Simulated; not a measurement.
Reactions of CH₅AlS (`C[S][AlH2]`).

Calculated with an electronic-structure code (gas phase, PBE0-D4/def2-TZVP geometries, no zero-point term in ΔE). CCSD(T)/CBS is the MP2 limit (def2-TZVPP, def2-QZVPP) plus CCSD(T) − MP2 in def2-TZVPP, frozen cores. This one scheme is used for every species. def2 core potentials past Kr. For Ge, Te outer-core shells are correlated without core-valence functions, which leaves a few kJ/mol of doubt a bond. Scalar relativity is left out up to krypton. One conformer a species, not always the lowest.

(1) Order these by ΔE at CCSD(T)/CBS, lowest first. (Estimate.)
A. `C[S][AlH2]` + `N=C=CF` → `CC(F)=C=N` + `[AlH2][SH]`
B. `C[S][AlH2]` + `CB[TeH]` → `CB[Te][AlH2]` + CH₃SH
C. `C[S][AlH2]` + `BC` → `C[BH][AlH2]` + CH₃SH
D. `C[S][AlH2]` + `C=N[CH](F)[GeH3]` → `C[S][AlH][GeH3]` + `C=NCF`
E. `C[S][AlH2]` + `CCC[TeH]` → `[AlH2][CH2]C[TeH]` + `CSC`
F. `C[S][AlH2]` + `O=C[SiH2][SiH3]` → `O=C[SiH2][SiH2][AlH2]` + CH₃SH

Largest T1 diagnostic: 0.016, for `O=C[SiH2][SiH2][AlH2]`.

Answers

(1) D (-76.1 kJ/mol), A (-41.4 kJ/mol), B (+5.4 kJ/mol), F (+100.8 kJ/mol), E (+131.1 kJ/mol), C (+150.3 kJ/mol).

Wall times of runs on species here (5 to 12 atoms): PBE0-D4/def2-TZVPP single point (17 runs), 0.35 to 5.5 s each; PBE0-D4/def2-TZVP vibrational analysis (13 runs), 7.5 s to 2.7 min each. They ran on 2 to 4 threads of various AMD EPYC, Arm Neoverse and Intel Xeon processors (where recorded). Some hosts were shared, and the program was a development build.
